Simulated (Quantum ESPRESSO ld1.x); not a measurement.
The lawrencium ion Lr+, 102 electrons, occupied as [Rn] 5f14 7p2 (not the ground configuration).

Method: scalar-relativistic Kohn-Sham, PBE, spin-unpolarised, spherical densities, point nucleus; computed with ld1.x of Quantum ESPRESSO 7.5.

Energy parts (hartree):
total: -37548.652
kinetic: 47050.758
electron-nucleus: -97694.519
Hartree: 13677.551
exchange-correlation: -582.442

Orbitals (lengths in bohr, moments of r in powers of bohr; r(max) is where P^2 peaks):
| orbital | occ. | eigenvalue (hartree) | <r^4> | r(max) |
|---|---|---|---|---|
| 1s | 2 | -5672.73 | 1.031e-07 | 0.0065 |
| 2s | 2 | -1110.26 | 0.00001329 | 0.040 |
| 2p | 6 | -876.048 | 0.00001404 | 0.036 |
| 3s | 2 | -290.284 | 0.0004691 | 0.114 |
| 3p | 6 | -226.985 | 0.0006260 | 0.121 |
| 3d | 10 | -182.218 | 0.0004932 | 0.100 |
| 4s | 2 | -78.9273 | 0.008988 | 0.254 |
| 4p | 6 | -58.3986 | 0.01350 | 0.277 |
| 4d | 10 | -41.3344 | 0.01650 | 0.280 |
| 4f | 14 | -24.4149 | 0.01620 | 0.238 |
| 5s | 2 | -18.7957 | 0.1419 | 0.513 |
| 5p | 6 | -12.1664 | 0.2482 | 0.579 |
| 5d | 10 | -6.23957 | 0.4694 | 0.642 |
| 5f | 14 | -0.86362 | 2.895 | 0.760 |
| 6s | 2 | -3.04702 | 3.353 | 1.07 |
| 6p | 6 | -1.52293 | 9.473 | 1.31 |
| 7p | 2 | -0.28039 | 593.3 | 3.79 |

The highest occupied level is 7p at -7.630 eV. Summed over all electrons, <r^2> = 87.11 bohr^2, which gives a Langevin (diamagnetic) susceptibility term of -69 x 10^-6 cm^3/mol. The density falls to 0.001 e/bohr^3 at r = 5.30 bohr.

Timing: the calculation behind this took 0.98 s of wall time on one thread (processor not recorded).
